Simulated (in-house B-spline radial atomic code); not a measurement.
Radial electron density of U³⁺, [Rn] 5f3. Computed with an all-electron radial atomic-structure program (B-spline basis): Dirac-Kohn-Sham BHandHLYP, spherical fractional occupations, Fermi nucleus of rms radius 5.8571 fm.

Caution: exact exchange at fractional occupations of open shells leaves self-interaction of up to several eV.

Columns: r (bohr), 4πr²n(r) (electrons per bohr), bar.

```
0.000271    3.572 #
0.000337    4.962 #
0.000419    6.839 ##
0.000522    9.385 ##
 0.00065    12.78 ###
0.000809    17.25 ####
 0.00101    23.19 ######
 0.00125    30.52 ########
 0.00156    40.11 ##########
 0.00194    51.73 #############
 0.00242    65.77 ################
 0.00301    81.58 ####################
 0.00375    98.69 ########################
 0.00467    115.5 #############################
 0.00581    129.9 ################################
 0.00724    139.7 ###################################
 0.00901    142.7 ###################################
  0.0112    138.8 ##################################
   0.014    130.7 ################################
  0.0174    125.2 ###############################
  0.0216    129.1 ################################
  0.0269    145.4 ####################################
  0.0335      167 #########################################
  0.0417    178.1 ############################################
   0.052    168.4 ##########################################
  0.0647    148.8 #####################################
  0.0806    145.5 ####################################
     0.1      164 ########################################
   0.125    171.3 ##########################################
   0.155    141.9 ###################################
   0.193    108.8 ###########################
   0.241    113.3 ############################
     0.3    124.3 ###############################
   0.373    98.24 ########################
   0.465    58.42 ##############
   0.579    41.54 ##########
    0.72    36.64 #########
   0.897    26.73 #######
    1.12    16.72 ####
    1.39    11.58 ###
    1.73    7.861 ##
    2.15    4.116 #
    2.68    1.461 
    3.34   0.3417 
    4.16  0.05248 
    5.17 0.005474 
    6.44 0.0003699
```

On this grid the curve has 4 maxima, near 0.00901, 0.0417, 0.125, 0.3 bohr.

The 6p1/2 radial function P(r) = rR(r), positive near the nucleus, with its small component Q(r) (sign convention: Q ≈ (P' + κP/r)/2c):

```tsv
r (bohr)	P	Q
0.000217	0.002544	0.007193
0.000337	0.003934	0.01
0.000522	0.00587	0.01374
0.000809	0.008711	0.01869
0.00125	0.01301	0.02504
0.00194	0.01986	0.03304
0.00301	0.03091	0.04234
0.00467	0.04882	0.05183
0.00724	0.0768	0.05882
0.0112	0.1161	0.05859
0.0174	0.1589	0.04495
0.0269	0.1718	0.0155
0.0417	0.09259	-0.0199
0.0647	-0.1054	-0.03355
0.1	-0.2413	-0.007361
0.193	0.2168	0.02071
0.3	0.2447	-0.00885
0.465	-0.3871	-0.01242
0.72	-0.274	0.007689
1.12	0.6943	0.007918
1.73	0.8646	4.394e-05
2.68	0.3316	-0.001095
4.16	0.03856	-0.0001889
```

The calculation behind this took 3.8 s of wall time on one thread (processor not recorded).
